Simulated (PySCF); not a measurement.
## ²⁹Si chemical shifts

One computed conformer, gas phase, one averaged value for each set of equivalent atoms, non-relativistic Hamiltonian. Shieldings: GIAO PBE0/pcSseg-1; coordinates at the GFN2-xTB level; PySCF 2.14.0 with density-fitted response routines.

Shieldings were converted by a linear fit to measured shifts: ²⁹Si (scatter 8.9 ppm rms, 25.8 ppm with the 6 outliers that the fit left out vs TMS, solution or neat liquid). A few per cent of atoms miss by over 2 rms, more outside the fitted compound classes.

**Question.** Give the ²⁹Si shifts of `[SiH3]/C=C\[SiH2][SiH]1CC1`.

**Answer.** 
```tsv
compound	environment	δ (ppm)
[SiH3:1]/[CH:2]=[CH:3]\[SiH2:4][SiH:5]1[CH2:6][CH2:7]1	Si4: silicon bonded to C, Si, 2 H	-78.2
[SiH3:1]/[CH:2]=[CH:3]\[SiH2:4][SiH:5]1[CH2:6][CH2:7]1	Si1: silicon bonded to C, 3 H	-79.0
[SiH3:1]/[CH:2]=[CH:3]\[SiH2:4][SiH:5]1[CH2:6][CH2:7]1	Si5: silicon bonded to 2 C, Si, H, in a 3-membered ring	-155.4
```

**Question.** Order these by ²⁹Si shift, lowest first.
A. C#C[SiH2]N(C)C
B. C[Si@H]1C=CC(C(F)(F)F)=C1
C. C=NC[C@H]1OCC(=O)[SiH2]1
D. FC(F)(F)CC1=C[SiH2]C=C1
E. N#CC1(O[SiH2]O)CC1

**Answer.** C (-76.6 ppm, silicon bonded to 2 C, 2 H, in a 5-membered ring), A (-50.5 ppm, silicon bonded to C, N, 2 H), D (-41.5 ppm, silicon bonded to 2 C, 2 H, in a 5-membered ring), E (-32.4 ppm, silicon bonded to 2 O, 2 H), B (-18.0 ppm, silicon bonded to 3 C, H, in a 5-membered ring).

Run times: 6 timed runs behind this (PBE0/pcSseg-1 NMR shielding; inputs of 15 to 19 atoms) needed 44 to 96 s of wall time each (median 70 s), on one thread of various Arm Neoverse and Intel Xeon processors. The hosts were shared with other jobs, which can slow a run.
